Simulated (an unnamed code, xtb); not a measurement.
One start relaxed at several levels (xtb for GFN2-xTB, else the unnamed code in def2-TZVP; correlated levels with the program's default frozen cores; the unnamed code runs restricted): Ga(OH)3, start shape: T-shaped.

```xyz
7

Ga    -0.0067    -0.5304     0.3247
O      0.5888     0.7319     1.6534
H      0.7619     0.3537     2.5298
O     -0.6022    -1.7927    -1.0040
H     -0.7753    -1.4145    -1.8803
O     -0.1084     0.8873    -0.9765
H      0.1417     1.7647    -0.6472
```
Charge 0, spin multiplicity 1.

MP2 started from a stationary point reached with PBE/def2-TZVP. Bonds are judged by distance (1.2 times the sum of covalent radii, 1.32 for bridging hydrogen, 1.5 where pieces are held stiffly; atoms across a flat four-ring of two O, N, S or halogen bridges, and doubly bridged s-block atoms, are not joined).

```
level     first stationary point  lowering from it (kcal/mol)              final structure  point group  Ga–O bonds (Å)   O–H bonds (Å)  lowest mode (cm⁻¹)  rough cost (core-s, shared machine)
--------  ----------------------  ---------------------------  ---------------------------  -----------  --------------  --------------  ------------------  -----------------------------------
GFN2-xTB                 minimum                          0.0  same bonds, trigonal planar          C3h  1.738 to 1.739           0.957                 157                                    -
PBE                      minimum                          0.0  same bonds, trigonal planar          C3h           1.798  0.972 to 0.973                 161                                   90
PBE0                     minimum                          0.0  same bonds, trigonal planar          C3h           1.775           0.960                 172                                  100
MP2                      minimum                          0.0  same bonds, trigonal planar          C3h           1.777           0.965                 175       400 (from a pre-relaxed start)
```
